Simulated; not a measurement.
Consider the cleavage of the Si–Ge bond: `F[SiH2][GeH2][SiH3]` + `C[O][Ga]([OH])[SH]` → `C[O][Ga]([SH])[O][SiH3]` + `F[SiH2][GeH3]`.

Program: an electronic-structure code. Geometries: PBE0-D4/def2-TZVP. ΔE: electronic, gas phase. CCSD(T)/CBS is the MP2 limit (def2-TZVPP, def2-QZVPP) plus CCSD(T) − MP2 in def2-TZVPP, frozen cores. Functionals use def2-TZVPP. B3LYP here is the variant with VWN-RPA as its local correlation; programs differ in this. For Ga, Ge outer-core shells are correlated without core-valence functions, which leaves a few kJ/mol of doubt a bond. Scalar relativity is left out up to krypton. Each species was taken in one conformer, which may not be the lowest.

Question: Is it downhill or uphill in electronic energy at CCSD(T)/CBS, and by how much? (An estimate is asked.)

Answer: the program gave: Downhill: ΔE = -0.78 eV.

Question: What do these levels give: r2SCAN-D4, PBE, PBE0, B3LYP, CCSD(T)/def2-TZVPP, HF/CBS(def2)? (An estimate is asked.)

Answer: Computed: r2SCAN-D4 -0.73, PBE -0.54, PBE0 -0.63, B3LYP -0.79, CCSD(T)/def2-TZVPP -0.81, HF/CBS(def2) -1.12 eV.

Largest T1 diagnostic among the species: 0.014.

From PBE to PBE0 (25 % exact exchange), in def2-TZVPP and without D4, ΔE moves by −0.09 eV. In def2-TZVPP, CCSD(T) changes the Hartree–Fock value by +0.29 eV (the triples alone add +0.03 eV) and MP2 changes it by +0.26 eV.

Wall-clock times of runs on species here (8 to 13 atoms): PBE0-D4/def2-TZVPP single point (4 runs), 2.1 to 6 s each on 2 to 4 threads, plus one NVIDIA H100 GPU for one of the runs; PBE0-D4/def2-TZVP vibrational analysis, 70 s on 2 threads. They ran on AMD EPYC 7R13 or Intel Xeon Platinum 8559C (where recorded). Some hosts and some GPUs were shared, and the program was a development build.
